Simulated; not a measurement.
All-electron atom: Bk II in [Rn] 5f9 7s1.

Method: Dirac Kohn-Sham, Slater X-alpha with alpha = 0.642, spin-unpolarised, spherical densities, point nucleus; open shells fill j = l - 1/2 first; computed with a radial shooting solver on a logarithmic mesh with Libxc functionals.

Energy parts (hartree):
| part | energy |
|---|---|
| total | -32184.1512 |
| kinetic | 40811.9266 |
| electron-nucleus | -84399.8290 |
| Hartree | 11887.4832 |
| exchange | -483.7319 |

Orbitals (lengths in bohr, moments of r in powers of bohr; r(max) is where P^2 peaks):
orbital  occ.  eigenvalue (hartree)    r(max)  small-component weight
1s1/2       2             -4846.247  0.007340                1.45e-01
2s1/2       2             -923.5822   0.04467                3.45e-02
2p1/2       2             -891.8172   0.03138                3.46e-02
2p3/2       4             -708.3127   0.04100                2.85e-02
3s1/2       2             -237.0160    0.1265                1.19e-02
3p1/2       2             -222.6302    0.1167                1.19e-02
3p3/2       4             -179.7705    0.1358                1.01e-02
3d3/2       4             -157.5524    0.1039                9.98e-03
3d5/2       6             -149.1395    0.1088                9.55e-03
4s1/2       2             -62.23715    0.2808                4.41e-03
4p1/2       2             -55.67500    0.2763                4.31e-03
4p3/2       4             -44.19957    0.3127                3.61e-03
4d3/2       4             -33.93056    0.2996                3.40e-03
4d5/2       6             -31.86493    0.3098                3.24e-03
4f5/2       6             -18.32755    0.2598                2.90e-03
4f7/2       8             -17.76599    0.2642                2.84e-03
5s1/2       2             -14.23898    0.5750                1.50e-03
5p1/2       2             -11.59012    0.5885                1.40e-03
5p3/2       4              -8.68703    0.6622                1.14e-03
5d3/2       4              -4.84381    0.7060                9.32e-04
5d5/2       6              -4.41357    0.7296                8.75e-04
6s1/2       2              -2.16935     1.214                3.58e-04
6p1/2       2              -1.39881     1.321                2.82e-04
6p3/2       4              -0.95507     1.539                1.98e-04
5f5/2       6              -0.32735    0.8943                4.21e-04
7s1/2       1              -0.31198     3.189                4.30e-05
5f7/2       3              -0.27492    0.9137                3.95e-04

The highest occupied level is 5f7/2 at -7.481 eV. The density falls to 0.001 e/bohr^3 at r = 4.50 bohr. For comparison, the ionisation energy in NIST's Atomic Spectra Database is 11.9 eV (semi-empirical). In exact Kohn-Sham theory the highest level is minus the ionisation energy, but local and semilocal functionals leave it too shallow, through self-interaction and a potential that decays too fast; potentials with the right tail come closer.

Beside tabulated values, note that spin-unpolarised runs miss the spin-polarisation part of the exchange energy of open shells.

The calculation behind this took 0.45 s of wall time on one thread (processor not recorded).
